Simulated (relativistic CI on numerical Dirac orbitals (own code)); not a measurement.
Computed by Dirac-Coulomb-Breit CI, separate exchange-only KLI orbitals for each configuration, model QED (radiative potential, 1s self-energy scaled to tabulated hydrogen-like ionisation energies), unscaled Slater integrals (own radial code, finite nucleus).

The strongest absorption lines from the ground level of an ion, among the configurations computed and to levels below about 2550 eV (vacuum wavelength in Å, gf): 8.0074 (0.0006), 8.0893 (0.0031), 11.547 (0.81), 11.567 (1.4), 11.778 (0.017), 11.950 (0.59), 12.362 (0.2), 12.478 (0.002).

Which ion is it?
A. Ds⁸⁷⁺
B. Lr⁸⁰⁺
C. Cm⁷³⁺
D. Ts⁹⁴⁺

A. Ds⁸⁷⁺ has 23 electrons and the ground level 3s2 3p6 3d5 2D_5/2; the strongest line goes to 3s2 3p5 3d6 2D°_5/2. The pattern of lines fixes the number of electrons, and along that sequence the line energies rise steadily with the charge (about as its square where n changes within one kind of shell, about linearly where n is kept but much faster in heavy ions where fine structure, which grows about as Z⁴, sets the gap, and irregularly where shells cross), which fixes Z. Configurations outside the model, such as inner-shell arrays, can give stronger lines. At this charge energies of transitions that change n are usually good to better than 1 %, and those within a shell (Δn = 0) to a few per cent.

LS names give the leading component of a level, which can be under half, so a name can repeat, a term be missing and a line seem to break the LS rules.

Timing: the run behind this took 1.8 s on one thread (processor not recorded).
